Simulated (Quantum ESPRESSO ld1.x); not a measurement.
Input file for ld1.x (Quantum ESPRESSO 7.5):

```
 &input
    atom='Pa',
    iswitch=1,
    rel=1,
    dft='SLA-NOC-B88-NOGC',
    config='[Rn] 5f3 7s1 6d0 7p0 6f0',
    verbosity='high',
    prefix='ld1',
    max_out_wfc=37,
    file_charge='ld1.rho',
 /
```

Command: `OMP_NUM_THREADS=1 ld1.x < ld1.in > ld1.out`

It prints:

```
     Program LD1 v.7.5 starts

     --------------------------- All-electron run ----------------------------

     scalar relativistic calculation

     atomic number is 91.00
     dft =SLA-NOC-B88-NOGC   lsd =0 sic =0 latt =0  beta=0.20 tr2=1.0E-14
     Exchange-correlation= SLA-NOC-B88-NOGC
                           (   1   0   1   0   0   0   0)
     mesh =2141 r(mesh) = 100.39782 a.u. xmin = -8.00 dx = 0.00800
     1 Ry =  13.60569312 eV, c = 137.03599908

     n l     nl                  e(Ry)          e(Ha)          e(eV)
     1 0     1S 1( 2.00)   -8310.183477930   -4155.091738965-113065.8061965
     2 0     2S 1( 2.00)   -1547.344724010    -773.672362005 -21052.6974704
     2 1     2P 1( 6.00)   -1289.469080306    -644.734540153 -17544.1205982
     3 0     3S 1( 2.00)    -389.179574593    -194.589787297  -5295.0578617
     3 1     3P 1( 6.00)    -317.433914574    -158.716957287  -4318.9084285
     4 0     4S 1( 2.00)     -98.449888532     -49.224944266  -1339.4789714
     4 1     4P 1( 6.00)     -75.018146826     -37.509073413  -1020.6738844
     3 2     3D 1(10.00)    -254.348091316    -127.174045658  -3460.5820769
     5 0     5S 1( 2.00)     -21.728982972     -10.864491486   -295.6378742
     5 1     5P 1( 6.00)     -14.546481905      -7.273240953   -197.9149688
     4 2     4D 1(10.00)     -51.143897522     -25.571948761   -695.8481748
     6 0     6S 1( 2.00)      -3.538960455      -1.769480228    -48.1500099
     5 2     5D 1(10.00)      -6.931328192      -3.465664096    -94.3055243
     4 3     4F 1(14.00)     -25.702931318     -12.851465659   -349.7061959
     6 1     6P 1( 6.00)      -1.870411278      -0.935205639    -25.4482419
     5 3     5F 1( 3.00)      -0.353266106      -0.176633053     -4.8064302
     7 0     7S 1( 1.00)      -0.590493582      -0.295246791     -8.0340745
     6 2     6D 1( 0.00)      -0.455906839      -0.227953419     -6.2029285
     7 1     7P 1( 0.00)      -0.339452692      -0.169726346     -4.6184892
     6 3     6F 1( 0.00)      -0.084355964      -0.042177982     -1.1477214

     final scf error:  3.5E-15 reached in  28 iterations

     Etot =  -54403.947712 Ry,  -27201.973856 Ha, -740203.417249 eV

     Ekin =   63789.999319 Ry,   31894.999660 Ha,  867907.155057 eV
     Encl = -137546.933857 Ry,  -68773.466928 Ha,-1871421.372064 eV
     Eh   =   20270.903441 Ry,   10135.451721 Ha,  275799.691545 eV
     Exc  =    -917.916616 Ry,    -458.958308 Ha,  -12488.891787 eV

     normalization and overlap integrals

     s(1S/1S) =  1.000000  <r> =   0.0139  <r2> =    0.0003  r(max) =   0.0083
     s(1S/2S) = -0.052775
     s(1S/3S) = -0.023081
     s(1S/4S) = -0.011697
     s(1S/5S) = -0.005827
     s(1S/6S) = -0.002566
     s(1S/7S) = -0.000886
     s(2S/2S) =  1.000000  <r> =   0.0582  <r2> =    0.0040  r(max) =   0.0491
     s(2S/3S) = -0.015176
     s(2S/4S) = -0.007312
     s(2S/5S) = -0.003600
     s(2S/6S) = -0.001581
     s(2S/7S) = -0.000546
     s(2P/2P) =  1.000000  <r> =   0.0541  <r2> =    0.0036  r(max) =   0.0418
     s(2P/3P) = -0.011461
     s(2P/4P) = -0.005264
     s(2P/5P) = -0.002474
     s(2P/6P) = -0.000960
     s(2P/7P) = -0.000297
     s(3S/3S) =  1.000000  <r> =   0.1502  <r2> =    0.0258  r(max) =   0.1388
     s(3S/4S) = -0.005427
     s(3S/5S) = -0.002567
     s(3S/6S) = -0.001118
     s(3S/7S) = -0.000385
     s(3P/3P) =  1.000000  <r> =   0.1543  <r2> =    0.0276  r(max) =   0.1410
     s(3P/4P) = -0.004462
     s(3P/5P) = -0.002015
     s(3P/6P) = -0.000776
     s(3P/7P) = -0.000240
     s(4S/4S) =  1.000000  <r> =   0.3258  <r2> =    0.1197  r(max) =   0.3089
     s(4S/5S) = -0.001872
     s(4S/6S) = -0.000795
     s(4S/7S) = -0.000273
     s(4P/4P) =  1.000000  <r> =   0.3507  <r2> =    0.1396  r(max) =   0.3293
     s(4P/5P) = -0.001503
     s(4P/6P) = -0.000565
     s(4P/7P) = -0.000174
     s(3D/3D) =  1.000000  <r> =   0.1402  <r2> =    0.0230  r(max) =   0.1155
     s(3D/4D) = -0.003280
     s(3D/5D) = -0.001301
     s(3D/6D) = -0.000315
     s(5S/5S) =  1.000000  <r> =   0.6819  <r2> =    0.5196  r(max) =   0.6448
     s(5S/6S) = -0.000521
     s(5S/7S) = -0.000177
     s(5P/5P) =  1.000000  <r> =   0.7686  <r2> =    0.6630  r(max) =   0.7154
     s(5P/6P) = -0.000363
     s(5P/7P) = -0.000111
     s(4D/4D) =  1.000000  <r> =   0.3643  <r2> =    0.1527  r(max) =   0.3346
     s(4D/5D) = -0.001082
     s(4D/6D) = -0.000257
     s(6S/6S) =  1.000000  <r> =   1.5232  <r2> =    2.5933  r(max) =   1.3898
     s(6S/7S) = -0.000096
     s(5D/5D) =  1.000000  <r> =   0.9095  <r2> =    0.9402  r(max) =   0.8131
     s(5D/6D) = -0.000158
     s(4F/4F) =  1.000000  <r> =   0.3623  <r2> =    0.1539  r(max) =   0.2897
     s(4F/5F) = -0.000457
     s(4F/6F) = -0.000053
     s(6P/6P) =  1.000000  <r> =   1.8960  <r2> =    4.0517  r(max) =   1.6705
     s(6P/7P) = -0.000054
     s(5F/5F) =  1.000000  <r> =   1.7669  <r2> =    4.1763  r(max) =   1.1378
     s(5F/6F) =  0.000054
     s(7S/7S) =  1.000000  <r> =   4.0099  <r2> =   18.0322  r(max) =   3.5154
     s(6D/6D) =  1.000000  <r> =   3.2853  <r2> =   12.6825  r(max) =   2.5527
     s(7P/7P) =  1.000000  <r> =   5.4723  <r2> =   33.6439  r(max) =   4.7643
     s(6F/6F) =  1.000000  <r> =  12.0199  <r2> =  163.8666  r(max) =  10.5186

     ------------------------ End of All-electron run ------------------------
```

Run on one thread of a shared host, so times are rough (Intel(R) Xeon(R) Processor @ 2.60GHz): 0.7 s of CPU time, 1.4 s wall, 28 iterations on 2141 mesh points.
